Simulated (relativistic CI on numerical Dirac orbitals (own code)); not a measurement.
What each ingredient does to the levels of Th¹⁶⁺

Base calculation: Dirac-Coulomb-Breit CI, orbitals from a KLI potential per configuration, a model potential for QED, unscaled Slater integrals.

CI space (outside the closed core [Kr] 4d10 4f14): 5s²5p⁶5d⁶, 5s²5p⁶5d⁵5f, 5s²5p⁵5d⁷, 5s²5p⁶5d⁵6s, 5s²5p⁴5d⁸, 5s²5p⁶5d⁵5g, 5s²5p⁶5d⁵6p, 5s²5p⁶5d⁴6s², 5s5p⁶5d⁷, 5s²5p⁶5d⁴5f6s, 5s²5p⁶5d⁵6d, 5p⁶5d⁸, 5s²5p⁶5d⁵7s, 5s5p⁶5d⁵6s², 5s5p⁶5d⁶6s, 5p⁶5d⁷6s. Levels of other configurations are missing.

The lowest level and the first level of each name with at least 55 % of one term (blank where a level has no safe partner in the second run):

| Level | Base (cm⁻¹) | Shift (cm⁻¹) |
| --- | --- | --- |
| 5s²5p⁶5d⁶ ⁵D4 | 0 | 0 |
| 5s²5p⁶5d⁶ ⁵D3 | 50326 | -151 |
| 5s²5p⁶5d⁶ ⁵D1 | 57024 | -150 |
| 5s²5p⁶5d⁶ ³G5 | 72304 | -140 |
| 5s²5p⁶5d⁶ ³H6 | 74352 | -141 |
| 5s²5p⁶5d⁶ ³H5 | 135198 | -292 |
| 5s²5p⁶5d⁶ ¹I6 | 144066 | -290 |
| 5s²5p⁶5d⁶ ³F4 | 178354 | -300 |
| 5s²5p⁶5d⁶ ¹D2 | 208243 | -279 |
| 5s²5p⁶5d⁶ ¹S0 | 227956 | -346 |
| 5s²5p⁵5d⁷ ⁵G°6 | 771019 | +546 |

At this charge energies of transitions that change n are usually good to better than 1 %, and those within a shell (Δn = 0) to a few per cent. Terms inside the open d or f shell come out 10 to 20 % too wide with unscaled integrals.

Question: One thing was changed in a second run, which moved the levels as shown. Which?
A. P86 correlation estimate
B. QED terms removed
C. configuration mixing switched off
D. only the first 3 configurations
E. Breit term removed

Answer: B. QED terms removed. QED shifts follow the density of s (and p1/2) electrons at the nucleus, so configurations move by their count of such electrons; where none moves, the smaller shifts of p3/2 electrons and of j = l + 1/2 against j = l − 1/2 set the pattern.

LS names give the leading component of a level, which can be under half, so a name can repeat, a term be missing and a line seem to break the LS rules.

Of two timed runs behind this, the shorter took 5.6 s of wall time and the longer 6.7 s, on one thread (processor not recorded).
